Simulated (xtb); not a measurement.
Here is a job for xtb.
```
$ xtb mol.xyz --gfn 0 --chrg 1 --uhf 1 --hess --json

# file mol.xyz
3

F     -1.31551725    -0.40462820     0.01044998
Si    -0.01740213     0.44992730     0.03735713
F      1.34258723    -0.29525872    -0.06856107
```

**Question.** What does this run give for the zero-point energy, partial charges in atom order?

**Answer.** 
The zero-point energy is 2.7 kcal/mol and the partial charges in atom order comes out as F1 -0.07, Si2 1.15, F3 -0.07. The geometry isn't relaxed at this level (gradient norm 0.07 hartree/bohr) and one of the three vibrations is imaginary, so the zero-point energy counts only the two real ones and isn't that of the relaxed ion.
